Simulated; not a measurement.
Nudged elastic band run: BFH4O2S

The input (input.yaml):

```yaml
crystal:
  periodic: [false, false, false]
  atoms:
    - { symbol: B, position_ang: [-0.589594, 0.401452, 0.775337] }
    - { symbol: F, position_ang: [-0.376066, 1.52176, 0.101739] }
    - { symbol: O, position_ang: [-1.796432, -0.192211, 0.732166] }
    - { symbol: O, position_ang: [0.417639, -0.096941, 1.50769] }
    - { symbol: H, position_ang: [1.268909, 0.587972, -2.130067] }
    - { symbol: S, position_ang: [1.324744, -0.74471, -2.139676] }
    - { symbol: H, position_ang: [-2.425384, 0.232445, 0.169754] }
    - { symbol: H, position_ang: [0.192506, -0.891948, 1.965427] }
    - { symbol: H, position_ang: [1.983677, -0.817819, -0.982268] }
magnetization:
  spin_polarized: true
basis:
  gaussian: { orbitals: def2-SVP }
hamiltonian:
  xc: hf
neb:
  order_check: false
  images: 5
  f_tol: 0.05
  max_iterations: 60
  final_atoms:
    - { symbol: B, position_ang: [0.00699497, -0.5022852, 0.5686773] }
    - { symbol: F, position_ang: [-0.90812119, 1.88742364, -1.69916234] }
    - { symbol: O, position_ang: [-1.15601843, 0.16366713, 0.64551126] }
    - { symbol: O, position_ang: [0.52143162, -1.12371059, 1.6446285] }
    - { symbol: H, position_ang: [-0.06765832, 1.60382911, -1.89041443] }
    - { symbol: S, position_ang: [0.94010294, -0.59497571, -1.03170159] }
    - { symbol: H, position_ang: [-1.4058155, 0.68332187, -0.10656806] }
    - { symbol: H, position_ang: [-0.00732474, -1.01699608, 2.4223841] }
    - { symbol: H, position_ang: [2.07640765, -1.10027417, -0.55325275] }
  initial_path:
    images:
      - { positions_ang: [[-0.589594, 0.401452, 0.775337], [-0.376066, 1.52176, 0.101739], [-1.796432, -0.192211, 0.732166], [0.417639, -0.096941, 1.50769], [1.268909, 0.587972, -2.130067], [1.324744, -0.74471, -2.139676], [-2.425384, 0.232445, 0.169754], [0.192506, -0.891948, 1.965427], [1.983677, -0.817819, -0.982268]] }
      - { positions_ang: [[-0.48100202, 0.25797689, 0.62925093], [-0.22685018, 1.5217919, -0.01132815], [-1.7265563, -0.1944116, 0.63096331], [0.48407887, -0.1630523, 1.44458241], [1.04627228, 0.73381641, -1.81930129], [1.097444, -0.73889871, -1.94372186], [-2.33475348, 0.18755074, 0.02026517], [0.20857357, -0.76168006, 2.03451008], [1.93279227, -0.84309327, -0.98511861]] }
      - { positions_ang: [[-0.37241004, 0.11450177, 0.48316487], [-0.07763436, 1.5218238, -0.1243953], [-1.6566806, -0.19661221, 0.52976062], [0.55051874, -0.22916359, 1.38147481], [0.82363556, 0.87966083, -1.50853557], [0.87014399, -0.73308742, -1.74776773], [-2.24412297, 0.14265648, -0.12922365], [0.22464114, -0.63141212, 2.10359316], [1.88190755, -0.86836753, -0.98796921]] }
      - { positions_ang: [[-0.26381807, -0.02897334, 0.3370788], [0.07158146, 1.5218557, -0.23746245], [-1.58680489, -0.19881281, 0.42855793], [0.6169586, -0.29527489, 1.31836722], [0.60099884, 1.02550524, -1.19776986], [0.64284399, -0.72727613, -1.55181359], [-2.15349245, 0.09776222, -0.27871248], [0.24070871, -0.50114418, 2.17267625], [1.83102282, -0.8936418, -0.99081982]] }
      - { positions_ang: [[-0.17354706, -0.18674396, 0.4142783], [-0.25498609, 1.64371168, -0.72469575], [-1.44320941, -0.07798616, 0.50087571], [0.58511628, -0.57142012, 1.42712098], [0.37811312, 1.21827986, -1.42865138], [0.74193031, -0.68317599, -1.37844292], [-1.9042668, 0.29294877, -0.221331], [0.15803089, -0.67309481, 2.2559122], [1.91281777, -0.96251926, -0.84496413]] }
      - { positions_ang: [[-0.08327604, -0.34451458, 0.4914778], [-0.58155364, 1.76556766, -1.21192905], [-1.29961392, 0.04284048, 0.57319349], [0.55327395, -0.84756535, 1.53587474], [0.1552274, 1.41105449, -1.6595329], [0.84101663, -0.63907585, -1.20507226], [-1.65504115, 0.48813532, -0.16394953], [0.07535307, -0.84504545, 2.33914815], [1.99461271, -1.03139671, -0.69910844]] }
      - { positions_ang: [[0.00699497, -0.5022852, 0.5686773], [-0.90812119, 1.88742364, -1.69916234], [-1.15601843, 0.16366713, 0.64551126], [0.52143162, -1.12371059, 1.6446285], [-0.06765832, 1.60382911, -1.89041443], [0.94010294, -0.59497571, -1.03170159], [-1.4058155, 0.68332187, -0.10656806], [-0.00732474, -1.01699608, 2.4223841], [2.07640765, -1.10027417, -0.55325275]] }
```

Launched with:

```bash
$ dft run input.yaml --threads 2 --pin off --max-ram 3072MiB --backend cpu --events-out ev --progress --plain --runs-dir out
```

Output, in part (warnings, iteration lines, the closing report on the highest movable image, with atoms numbered from 0):

```
NEB end point (image 0): max|allowed force component| = 2.084e-2 eV/Å (the criterion of neb.relax_end_points is 1.000e-2)
NEB end point (image 6): max|allowed force component| = 8.604e-3 eV/Å (the criterion of neb.relax_end_points is 1.000e-2)
NEB iter   1: max|band force component| = 4.639e0 eV/Å  barrier→ = 2.9730 eV  barrier← = 1.9751 eV  Δτ_max = 0.2000 Å  (289 SCF iters)
NEB iter   2: max|band force component| = 2.504e0 eV/Å  barrier→ = 2.8660 eV  barrier← = 1.8681 eV  Δτ_max = 0.2000 Å  (196 SCF iters)
NEB iter   3: max|band force component| = 6.169e0 eV/Å  barrier→ = 2.6051 eV  barrier← = 1.6071 eV  Δτ_max = 0.0992 Å  (190 SCF iters)
NEB iter   4: max|band force component| = 1.312e0 eV/Å  barrier→ = 2.1568 eV  barrier← = 1.1588 eV  Δτ_max = 0.2000 Å  (186 SCF iters)
NEB iter   5: max|band force component| = 2.185e0 eV/Å  barrier→ = 1.6926 eV  barrier← = 0.6947 eV  Δτ_max = 0.1011 Å  (180 SCF iters)
NEB iter   6: max|band force component| = 5.852e-1 eV/Å  barrier→ = 1.5635 eV  barrier← = 0.5655 eV  Δτ_max = 0.1107 Å  (186 SCF iters)
NEB iter   7: max|band force component| = 2.007e0 eV/Å  barrier→ = 1.5332 eV  barrier← = 0.5353 eV  CI = image 2  Δτ_max = 0.2000 Å  (184 SCF iters)
NEB iter   8: max|band force component| = 1.628e0 eV/Å  barrier→ = 2.3054 eV  barrier← = 1.3075 eV  CI = image 2  Δτ_max = 0.2000 Å  (189 SCF iters)
NEB iter   9: max|band force component| = 1.159e0 eV/Å  barrier→ = 2.7924 eV  barrier← = 1.7945 eV  CI = image 2  Δτ_max = 0.1005 Å  (191 SCF iters)
NEB iter  10: max|band force component| = 4.177e-1 eV/Å  barrier→ = 2.7263 eV  barrier← = 1.7283 eV  CI = image 2  Δτ_max = 0.1312 Å  (184 SCF iters)
NEB iter  11: max|band force component| = 4.529e-1 eV/Å  barrier→ = 2.7142 eV  barrier← = 1.7163 eV  CI = image 2  Δτ_max = 0.0699 Å  (185 SCF iters)
NEB iter  12: max|band force component| = 2.241e-1 eV/Å  barrier→ = 2.7102 eV  barrier← = 1.7122 eV  CI = image 2  Δτ_max = 0.0468 Å  (189 SCF iters)
NEB iter  13: max|band force component| = 2.906e-1 eV/Å  barrier→ = 2.7060 eV  barrier← = 1.7080 eV  CI = image 2  Δτ_max = 0.0235 Å  (189 SCF iters)
NEB iter  14: max|band force component| = 3.443e-1 eV/Å  barrier→ = 2.7038 eV  barrier← = 1.7058 eV  CI = image 2  Δτ_max = 0.0117 Å  (188 SCF iters)
NEB iter  15: max|band force component| = 9.940e-2 eV/Å  barrier→ = 2.7020 eV  barrier← = 1.7040 eV  CI = image 2  Δτ_max = 0.0234 Å  (190 SCF iters)
NEB iter  16: max|band force component| = 7.272e-2 eV/Å  barrier→ = 2.6998 eV  barrier← = 1.7019 eV  CI = image 2  Δτ_max = 0.0235 Å  (189 SCF iters)
NEB iter  17: max|band force component| = 3.188e-1 eV/Å  barrier→ = 2.6985 eV  barrier← = 1.7006 eV  CI = image 2  Δτ_max = 0.0117 Å  (188 SCF iters)
NEB iter  18: max|band force component| = 5.823e-2 eV/Å  barrier→ = 2.6980 eV  barrier← = 1.7000 eV  CI = image 2  Δτ_max = 0.0233 Å  (187 SCF iters)
NEB iter  19: max|band force component| = 3.027e-2 eV/Å  barrier→ = 2.6973 eV  barrier← = 1.6993 eV  CI = image 2  Δτ_max = 0.0000 Å  (481 SCF iters)
Total energy: -18325.65991927 eV, -673.4555804547 hartree
Atom 0 at    -0.222484    -0.039013     0.299626 Å, force    -0.006759    -0.015817     0.015293 eV/Å
Atom 1 at     0.045195     1.474425    -0.233842 Å, force     0.011399     0.014684    -0.000114 eV/Å
Atom 2 at    -1.562146    -0.233943     0.406502 Å, force     0.016764     0.012033    -0.004446 eV/Å
Atom 3 at     0.616568    -0.335528     1.320951 Å, force    -0.005818     0.011014    -0.003522 eV/Å
Atom 4 at     0.528690     0.916060    -1.111157 Å, force    -0.001390    -0.006592     0.000779 eV/Å
Atom 5 at     0.654796    -0.644173    -1.528740 Å, force    -0.008317     0.002081    -0.008060 eV/Å
Atom 6 at    -2.102857     0.160769    -0.257448 Å, force    -0.008292    -0.012011    -0.000332 eV/Å
Atom 7 at     0.163902    -0.439684     2.144470 Å, force    -0.001278    -0.005869    -0.003675 eV/Å
Atom 8 at     1.878334    -0.858912    -1.040261 Å, force     0.003691     0.000477     0.004078 eV/Å
Dipole moment:    -0.079328     0.071510    -0.039021 e Å
```

The forces met the threshold. Neighbouring images differ by up to 2.5 eV, so the band resolves the path poorly. A vibrational analysis at the climbing image gives one clearly imaginary mode, 1554i cm⁻¹: a first-order saddle point. The orbitals stay closed-shell, which can raise the energy where a bond breaks towards radicals; this wasn't checked here.

Final band (atoms are numbered from 1 in the order of the input):

| image | path coordinate (Å) | energy (kcal/mol) | B1–F2 (Å) | H5–S6 (Å) | B1–S6 (Å) |
| --- | --- | --- | --- | --- | --- |
| 0 | 0.00 | 0.0 | 1.32 | 1.33 | 3.67 |
| 1 | 1.11 | 4.7 | 1.34 | 1.34 | 3.06 |
| 2 | 2.22 | 62.2 | 1.63 | 1.62 | 2.12 |
| 3 | 3.16 | 28.1 | 2.58 | 2.24 | 1.87 |
| 4 | 4.10 | 24.7 | 3.26 | 2.46 | 1.86 |
| 5 | 5.04 | 23.8 | 3.30 | 2.48 | 1.86 |
| 6 | 5.99 | 23.0 | 3.42 | 2.57 | 1.85 |

Time of the run: 110 s on 2 threads of Arm Neoverse V1, on a shared host, peak memory 0.25 GiB.
